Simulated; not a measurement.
`C[SiH2][Al]([CH3])[Cl]` + `C[SiH2][SnH3]` → `C[SiH2][SnH2][CH3]` + `[CH3][Al]([SiH3])[Cl]`  (formal exchange of groups at a C–Si bond)

Gas-phase electronic energies from the program, PBE0-D4/def2-TZVP geometries. CBS: MP2 limit from def2 TZ/QZ plus the TZ coupled-cluster correction, frozen cores. Functionals use def2-TZVPP. B3LYP here is the variant with VWN-RPA as its local correlation; programs differ in this. Elements past krypton have def2 core potentials. For Sn outer-core shells are correlated without core-valence functions, which leaves a few kJ/mol of doubt a bond. One conformer a species, not always the lowest.

| level | ΔE (kJ/mol) |
| --- | --- |
| B3LYP-D4 | 12.6 |
| B2PLYP | 10.9 |
| B3LYP | 12.7 |
| HF/def2-TZVPP | 14.4 |
| SCS-MP2/def2-TZVPP | 7.4 |
| MP2/def2-QZVPP | 5.5 |
| SCS-MP2/def2-QZVPP | 6.2 |
| MP2/CBS(def2) | 4.6 |

What does CCSD(T)/CBS give? (Estimate.)

The program gave: +6.7 kJ/mol. The listed levels differ from it by 5.9, 4.2, 6.0, 7.7, 0.7, -1.2, -0.5, -2.1 kJ/mol.

Largest T1 diagnostic among the species: 0.012.

In def2-TZVPP, CCSD(T) changes the Hartree–Fock value by −5.3 kJ/mol (the triples alone add −0.9 kJ/mol) and MP2 changes it by −7.4 kJ/mol.

CCSD(T)/CBS has its own doubt, a few kJ/mol and more with outer-core shells, so smaller differences from it don't rank the levels.

Wall-clock times of runs on species here (10 to 14 atoms): PBE0-D4/def2-TZVPP single point (4 runs), 1.9 to 2.4 s each on 2 to 4 threads, plus one NVIDIA H100 GPU for one of the runs; PBE0-D4/def2-TZVP vibrational analysis (2 runs), 76 to 95 s each on 2 to 4 threads. They ran on various AMD EPYC and Arm Neoverse processors (where recorded). Some hosts and some GPUs were shared, and the program was a development build.
